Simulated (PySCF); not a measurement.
In2(mu-F)2(F)4 (F₆In₂), SMILES [In]([F])([F])[F].[F][In]([F])[F] (of the two monomers; the molecule is their bridged dimer), neutral, multiplicity 1. Atoms are numbered in the order given.

```xyz
8

In     0.0000     0.0000     1.6692
In     0.0000     0.0000    -1.6692
F     -1.3061     0.0000     0.0000
F      0.0000     1.7738     2.4476
F      0.0000    -1.7738     2.4476
F      1.3061     0.0000     0.0000
F      0.0000     1.7738    -2.4476
F      0.0000    -1.7738    -2.4476
```
Charge 0, spin multiplicity 1.

The structure is a stationary point at B3LYP-D3(BJ)/def2-SVP. The isomer is the one that the SMILES or the coordinates give; other isomers of the formula were not compared. The def2 effective core potentials stand for the cores of In; spin–orbit coupling is left out.

All values below come from PySCF with B3LYP-D3(BJ)/def2-SVP.

Frequencies are harmonic and unscaled.

Computed vibrational spectrum:
| mode | ν (cm⁻¹) | IR (km/mol) | moving atoms (share of kinetic energy) |
|---|---|---|---|
| 1 | 37 | 1.0 | F 100 % |
| 2 | 53 | 0.0 | F 100 % |
| 3 | 74 | 0.0 | F 69 %, In 31 % |
| 4 | 102 | 0.0 | F 90 %, In 10 % |
| 5 | 117 | 79.3 | F 84 %, In 16 % |
| 6 | 121 | 0.0 | F 60 %, In 40 % |
| 7 | 122 | 0.0 | F 100 % |
| 8 | 128 | 50.8 | F 83 %, In 17 % |
| 9 | 186 | 0.0 | In 76 %, F 24 % |
| 10 | 194 | 41.2 | F 89 %, In 11 % |
| 11 | 385 | 0.0 | F 95 % |
| 12 | 391 | 80.6 | F 84 %, In 16 % |
| 13 | 447 | 0.0 | F 92 % |
| 14 | 460 | 206.8 | F 87 %, In 13 % |
| 15 | 604 | 43.2 | F 96 % |
| 16 | 611 | 0.0 | F 94 % |
| 17 | 663 | 0.0 | F 79 %, In 21 % |
| 18 | 665 | 114.1 | F 78 %, In 22 % |
